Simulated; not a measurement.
Consider the atomization: `[CH3][GeH]1[SiH2][SiH2]1` → C• + Ge• + 8 H• + 2 Si•.

Program: an electronic-structure code. Geometries: PBE0-D4/def2-TZVP. ΔE: electronic, gas phase. CCSD(T)/CBS adds triple-zeta CCSD(T) − MP2 to the extrapolated MP2 energy (def2 sets, frozen cores). This one scheme is used for every species, atoms too. Open shells (•) are unrestricted, without spin–orbit coupling. Spin–orbit coupling would lower the free atoms: a little for C, Si; clearly for Ge. Bonds to Ge are less sure, by a few kJ/mol each and by 10 to 20 or more in all where they break to atoms, as the def2 sets lack core-valence functions. Scalar relativity is left out up to krypton.

`[CH3][GeH]1[SiH2][SiH2]1`:

```xyz
12

C    -1.345   -1.410    0.852
Ge   -0.035    0.041    0.840
Si   -0.007    1.649   -0.918
Si    1.722    0.090   -0.769
H    -0.957   -2.256    1.419
H    -2.275   -1.067    1.307
H    -1.547   -1.730   -0.170
H     0.320    0.568    2.239
H     0.258    3.076   -0.606
H    -0.975    1.484   -2.033
H     1.762   -0.981   -1.798
H     3.079    0.534   -0.362
```

| species | HF/def2-TZVPP energy (Eh) |
| --- | --- |
| `[CH3][GeH]1[SiH2][SiH2]1` | -2695.75472 |
| C• | -37.69248 |
| Ge• | -2075.32100 |
| H• | -0.49981 |
| Si• | -288.85084 |

Task: Work out ΔE.

Result: ΔE = 8 × (-0.49981) + 2 × (-288.85084) + (-37.69248) + (-2075.32100) − (-2695.75472) = 1.04108 Eh = +2733.4 kJ/mol. CCSD(T)/CBS gives +3692.5 kJ/mol.

Largest T1 diagnostic among the species: 0.012.

From PBE to PBE0 (25 % exact exchange), in def2-TZVPP and without D4, ΔE moves by −10.3 kJ/mol: exact exchange takes away binding that semilocal exchange gives to molecules. The D4 term adds +45.9 kJ/mol with B3LYP and +24.3 kJ/mol with PBE0; it sums over pairs of atoms, weighted by their polarisabilities, and B3LYP, whose exchange is more repulsive, gets the larger term. In def2-TZVPP, CCSD(T) changes the Hartree–Fock value by +873.8 kJ/mol (the triples alone add +45.2 kJ/mol) and MP2 changes it by +851.4 kJ/mol; breaking electron pairs costs correlation energy, which Hartree–Fock lacks.

B3LYP here is the variant with VWN-RPA as its local correlation; programs differ in this.

For atomizations the MP2-based limit and the directly extrapolated one differ by several kJ/mol either way, and by 10 to 25 for some Ge, Se and Sn compounds, so smaller differences from it don't rank the levels.

Wall times of runs on species here (12 atoms): PBE0-D4/def2-TZVPP single point, 4.4 s; PBE0-D4/def2-TZVP relaxation, 35 s; CCSD(T)/def2-TZVPP single point, 3.8 min. They ran on 4 threads of Arm Neoverse V1. The hosts were shared with other jobs. The program was a development build.
